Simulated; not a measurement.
Program: an electronic-structure code. Geometries: PBE0-D4/def2-TZVP. ΔE: electronic, gas phase. CCSD(T)/CBS adds triple-zeta CCSD(T) − MP2 to the extrapolated MP2 energy (def2 sets, frozen cores). Functionals use def2-TZVPP. B3LYP here is the variant with VWN-RPA as its local correlation; programs differ in this. Each species was taken in one conformer, which may not be the lowest.

`C[SiH](O)[SiH2]O` + `[F][Al]([SiH3])[SH]` → `C[S][Al]([F])[SiH3]` + `O[SiH2][SiH2]O`  (substitution at a C–Si bond)

```json
{"level": "PBE-D4", "ΔE (kJ/mol)": "66.8", "difference from CCSD(T)/CBS": "-2.4"}
{"level": "r2SCAN-D4", "ΔE (kJ/mol)": "72.1", "difference from CCSD(T)/CBS": "2.9"}
{"level": "PBE0-D4", "ΔE (kJ/mol)": "69.0", "difference from CCSD(T)/CBS": "-0.2"}
{"level": "B3LYP-D4", "ΔE (kJ/mol)": "67.8", "difference from CCSD(T)/CBS": "-1.4"}
{"level": "ωB97X-V", "ΔE (kJ/mol)": "69.0", "difference from CCSD(T)/CBS": "-0.2"}
{"level": "ωB97M-V", "ΔE (kJ/mol)": "71.6", "difference from CCSD(T)/CBS": "2.4"}
{"level": "PBE", "ΔE (kJ/mol)": "67.4", "difference from CCSD(T)/CBS": "-1.8"}
{"level": "PBE0", "ΔE (kJ/mol)": "69.5", "difference from CCSD(T)/CBS": "0.3"}
{"level": "MP2/def2-TZVPP", "ΔE (kJ/mol)": "71.7", "difference from CCSD(T)/CBS": "2.5"}
{"level": "CCSD/def2-TZVPP", "ΔE (kJ/mol)": "72.3", "difference from CCSD(T)/CBS": "3.1"}
{"level": "CCSD(T)/def2-TZVPP", "ΔE (kJ/mol)": "71.0", "difference from CCSD(T)/CBS": "1.8"}
{"level": "HF/def2-QZVPP", "ΔE (kJ/mol)": "69.3", "difference from CCSD(T)/CBS": "0.1"}
{"level": "MP2/def2-QZVPP", "ΔE (kJ/mol)": "70.5", "difference from CCSD(T)/CBS": "1.3"}
{"level": "SCS-MP2/def2-QZVPP", "ΔE (kJ/mol)": "67.8", "difference from CCSD(T)/CBS": "-1.4"}
{"level": "MP2/CBS(def2)", "ΔE (kJ/mol)": "69.9", "difference from CCSD(T)/CBS": "0.7"}
{"level": "CCSD/CBS(def2)", "ΔE (kJ/mol)": "70.5", "difference from CCSD(T)/CBS": "1.3"}
{"level": "CCSD(T)/CBS", "ΔE (kJ/mol)": "69.2", "difference from CCSD(T)/CBS": "0"}
```

Largest T1 diagnostic among the species: 0.013.

CCSD(T)/CBS has its own doubt, a few kJ/mol and more with outer-core shells, so smaller differences from it don't rank the levels.

Wall-clock times of runs on species here (8 to 13 atoms): PBE-D4/def2-TZVPP single point (4 runs), 1.4 to 4.3 s each on 2 to 4 threads; r2SCAN-D4/def2-TZVPP single point (4 runs), 2.3 to 7.5 s each on 2 to 4 threads; B97M-V/def2-TZVPP single point (2 runs), 3.8 to 12 s each on 2 threads; wB97M-V/def2-TZVPP single point (4 runs), 6 to 17 s each on 2 to 4 threads; PBE0-D4/def2-TZVP relaxation (4 runs), 43 to 71 s each on 2 to 4 threads; CCSD(T)/def2-TZVPP single point (4 runs), 26 s to 4.4 min each on 2 to 4 threads. They ran on various AMD EPYC and Arm Neoverse processors (where recorded). Some hosts were shared with other jobs. The program was a development build.
